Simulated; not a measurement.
Basis sets compared for W(NH)2(OMe)2 (C2H8N2O2W). Charge 0, multiplicity 1. Geometry PBE-D4/def2-SVP. The program on 4 threads of Arm Neoverse V2 on a shared host; times are rough, and most runs start from earlier orbitals.

```xyz
15

W     0.109    0.148   -0.147
N    -0.021    0.507   -1.877
H     0.193    0.957   -2.769
N     1.357    1.187    0.563
H     2.079    1.911    0.571
O     0.620   -1.671    0.085
C     1.724   -2.507   -0.150
H     2.646   -2.104    0.327
H     1.914   -2.627   -1.240
H     1.517   -3.511    0.280
O    -1.561    0.512    0.691
C    -2.453    1.581    0.874
H    -1.975    2.415    1.436
H    -3.331    1.227    1.457
H    -2.818    1.976   -0.101
```

In the def2 sets W takes a core potential; there is no spin–orbit coupling.

```json
{"level": "PBE-D4/def2-SVP", "functions": "156", "energy (Eh)": "-407.5930", "HOMO (eV)": "-5.63", "LUMO (eV)": "-1.43", "wall time": "1.8 s"}
{"level": "PBE-D4/def2-TZVP", "functions": "274", "energy (Eh)": "-408.0034", "HOMO (eV)": "-5.72", "LUMO (eV)": "-1.57", "wall time": "3.1 s"}
{"level": "r2SCANh-D4/def2-TZVP (with forces)", "functions": "274", "energy (Eh)": "-408.1426", "HOMO (eV)": "-6.50", "LUMO (eV)": "-1.18", "wall time": "11 s"}
{"level": "PBE0-D4/def2-SVP", "functions": "156", "energy (Eh)": "-407.5268", "HOMO (eV)": "-7.00", "LUMO (eV)": "-0.69", "wall time": "2.7 s"}
{"level": "PBE0-D4/def2-TZVP", "functions": "274", "energy (Eh)": "-407.9367", "HOMO (eV)": "-7.05", "LUMO (eV)": "-0.80", "wall time": "5.5 s"}
```

Problem. Estimate the rows for PBE-D4/def2-TZVPD, r2SCANh-D4/def2-TZVPD, PBE0-D4/def2-TZVPD.

Solution. 
| level | functions | energy (Eh) | HOMO (eV) | LUMO (eV) | wall time |
| --- | --- | --- | --- | --- | --- |
| PBE-D4/def2-TZVPD | 343 | -408.0069 | -5.80 | -1.71 | 5.5 s |
| r2SCANh-D4/def2-TZVPD | 343 | -408.1451 | -6.54 | -1.28 | 13 s |
| PBE0-D4/def2-TZVPD | 343 | -407.9397 | -7.10 | -0.93 | 8 s |
